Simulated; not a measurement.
The same hydrogenolysis along the group O, S, Se.

Calculated with an electronic-structure code (gas phase, PBE0-D4/def2-TZVP geometries, no zero-point term in ΔE). CCSD(T)/CBS is the MP2 limit (def2-TZVPP, def2-QZVPP) plus CCSD(T) − MP2 in def2-TZVPP, frozen cores. This one scheme is used for every species. DFT in def2-TZVPP. For Se outer-core shells are correlated without core-valence functions, which leaves a few kJ/mol of doubt a bond. Scalar relativity is left out up to krypton. One conformer a species, not always the lowest.

```
                          reaction  ωB97X-V (eV)  CCSD/CBS(def2) (eV)  revPBE-D4 (eV)  CCSD(T)/CBS(def2) (eV)
     `CC(=N)O` + H₂ → H₂O + `CC=N`         -0.10                -0.29           -0.05                   -0.24
     `CC(=N)S` + H₂ → H₂S + `CC=N`         -0.41                -0.48           -0.18                   -0.39
`CC(=N)[SeH]` + H₂ → H₂Se + `CC=N`         -0.44                -0.48           -0.19                   -0.39
```

Largest T1 diagnostic: 0.013, for `CC(=N)S`.

Wall-clock times of runs on species here: PBE0-D4/def2-TZVP vibrational analysis (8 runs), 0.15 to 94 s each. They ran on 2 to 4 threads of various AMD EPYC and Arm Neoverse processors (where recorded). Some shared hosts; development build.
